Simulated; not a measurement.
Program: an electronic-structure code.

Input:

```yaml
accuracy: low
crystal:
  lattice:
    - [5.32, 0.0, 0.0]
    - [-3.99, 6.910883, 0.0]
    - [0.0, 0.0, 4.93696]
  atoms:
    - { symbol: Zn, position: [-0.20864221, -0.11708601, -0.28955835] }
    - { symbol: Zn, position: [0.33390039, 0.23853789, 0.61302798] }
    - { symbol: Zn, position: [-0.14038559, 0.26919912, 0.01254168] }
    - { symbol: Zn, position: [0.25577138, 0.65109821, 0.6651096] }
    - { symbol: Zn, position: [0.03273094, 0.60105553, 0.22715766] }
    - { symbol: Zn, position: [0.02653214, 0.99621574, 0.2903349] }
    - { symbol: Zn, position: [0.38490451, -0.01537488, -0.23481683] }
    - { symbol: Zn, position: [0.87621949, 0.20456971, 0.50578233] }
    - { symbol: Zn, position: [0.42732464, 0.33402072, 0.16459103] }
    - { symbol: Zn, position: [0.73812252, 0.60348434, 0.62541257] }
    - { symbol: Zn, position: [0.62017957, 0.69377162, 0.1986538] }
    - { symbol: Zn, position: [0.54833259, 0.95678268, 0.21513257] }
    - { symbol: B, position: [0.27451894, 0.45183129, 0.90213178] }
basis:
  ecutwfc: 420.0
kpoints:
  mp_grid: { grid: [2, 2, 2] }
hamiltonian:
  xc: pbe
scf:
  occupations: { method: fermi_dirac, width: 0.15 }
  lower_state_search: "off"
  max_iter: 75
md:
  timestep: 1
  n_steps: 25
  ensemble: nve
  temperature: 2100.0
  initial_velocities: maxwell_boltzmann
  seed: 422036
  friction: 0.01
```

Command:

```bash
$ dft run input.yaml --threads 1 --pin off --max-ram 3072MiB --backend cpu --events-out ev --progress --plain --runs-dir out
```

Task: Does this input run?

Result: The program refused the input.

```
Error: invalid value for `md.friction`: only applies to ensemble: nvt_langevin or npt_langevin — drop it or switch ensemble
```

Time and hardware: the PBE dynamics run behind this (13 atoms in its input) lasted 0.02 s of wall time on one thread of Intel Xeon Platinum 8488C (Sapphire Rapids). The host was shared, and the program was a development build.
